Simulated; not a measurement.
Removal energies from neutral tennessine, [Rn] 5f14 6d10 7s2 7p5, by Delta-SCF beside the eigenvalue of the level emptied. All-electron calculation, scalar-relativistic Kohn-Sham, LDA (Slater exchange, Perdew-Wang correlation), spin-polarised, spherical densities, finite nucleus; Fermi nuclear charge, rms radius of each element as measured or else 0.836 A^(1/3) + 0.57 fm. Program: a radial shooting solver on a logarithmic mesh with Libxc functionals. Open shells are filled with parallel spins first.

| removed from | final configuration | Delta-SCF (eV) | -eigenvalue (eV) |
|---|---|---|---|
| 7p | [Rn] 5f14 6d10 7s2 7p4 | 9.535 | 6.133 |
| 7s | [Rn] 5f14 6d10 7s1 7p5 | 29.165 | 24.648 |
| 6d | [Rn] 5f14 6d9 7s2 7p5 | 36.938 | 31.281 |
| 6p | [Hg] 5f14 6p5 6d10 7s2 7p5 | 109.99 | 103.32 |

Run times: 5 timed runs behind this needed 0.29 to 2.9 s of wall time each (median 0.31 s), on one thread (processor not recorded).
